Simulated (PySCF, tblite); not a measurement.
Isomers of C5H13OP, one GFN2-xTB conformer each. Single-point energies are computed at PBE0/pcSseg-1 (PySCF, gas phase, no added dispersion term), electronic only.

Question: Rank them by PBE0/pcSseg-1 energy, lowest first (kcal/mol).
A. `C[P@@H](=O)C(C)(C)C`
B. `[CH3:1][CH:2]([CH3:3])[CH2:4][P@@H:5]([CH3:6])=[O:7]` with C1–C2–C4–P5 175°, C2–C4–P5–C6 -170°
C. `[CH3:1][CH2:2][P:3]([CH3:4])[CH2:5][O:6][CH3:7]` with C1–C2–P3–C4 -78°, C2–P3–C5–O6 50°, P3–C5–O6–C7 179°
D. `[CH3:1][CH2:2][CH2:3][P:4]([CH3:5])([CH3:6])=[O:7]` with C1–C2–C3–P4 -172°, C2–C3–P4–C5 177°
E. `[CH3:1][O:2][CH2:3][CH2:4][P:5]([CH3:6])[CH3:7]` with C1–O2–C3–C4 172°, O2–C3–C4–P5 -41°, C3–C4–P5–C6 97°

Answer: D (0.0), A (9.5), B (10.0), E (36.4), C (37.1).

As drawn, the lowest has a P=O bond, which the highest lacks. Neighbours under 2.5 kcal/mol apart (C[P@@H](=O)C(C)(C)C and CC(C)C[P@@H](C)=O; COCCP(C)C and CCP(C)COC) can change places with a better method, another conformer or zero-point energy. GFN2-xTB itself gives, in the same order: 3.4, 0.0, 1.6, 49.1, 50.6. GFN2-xTB puts C[P@@H](=O)C(C)(C)C lowest instead; measured from each level's own lowest isomer, the values differ by up to 13.5 kcal/mol (CCP(C)COC: 50.6 against 37.1).

Which frontier levels, dipoles and rotational constants go with these structures?

```csv
SMILES,"HOMO (eV, PBE0/pcSseg-1)",LUMO (eV),dipole (D),"A, B, C (MHz)"
CCCP(C)(C)=O,-7.41,0.98,3.94,"3490, 1199, 1169"
C[P@@H](=O)C(C)(C)C,-7.44,1.01,3.94,"2800, 1806, 1515"
CC(C)C[P@@H](C)=O,-7.58,1.13,3.75,"3985, 1202, 1081"
COCCP(C)C,-6.19,1.43,1.58,"4047, 1233, 1077"
CCP(C)COC,-6.52,1.27,1.60,"3355, 1225, 1094"
```

What happens when harmonic zero-point energies from GFN2-xTB frequencies are added?

| SMILES | ZPE (kcal/mol) | electronic (kcal/mol) | with ZPE (kcal/mol) |
| --- | --- | --- | --- |
| CCCP(C)(C)=O | 107.1 | 0.0 | 0.0 |
| C[P@@H](=O)C(C)(C)C | 106.8 | 9.5 | 9.1 |
| CC(C)C[P@@H](C)=O | 107.2 | 10.0 | 10.1 |
| COCCP(C)C | 106.8 | 36.4 | 36.2 |
| CCP(C)COC | 106.9 | 37.1 | 36.9 |

The zero-point energies span 0.4 kcal/mol. The order is unchanged.

Wall time of the runs with 20 atoms in the input, where recorded: PBE0/pcSseg-1 NMR shielding in PySCF (5 runs), 31 s to 2.3 min each. They ran on one thread of Arm Neoverse N1 or Arm Neoverse V1 (where recorded). The times give a sense of scale. Some hosts were shared with other jobs, which can slow a run.
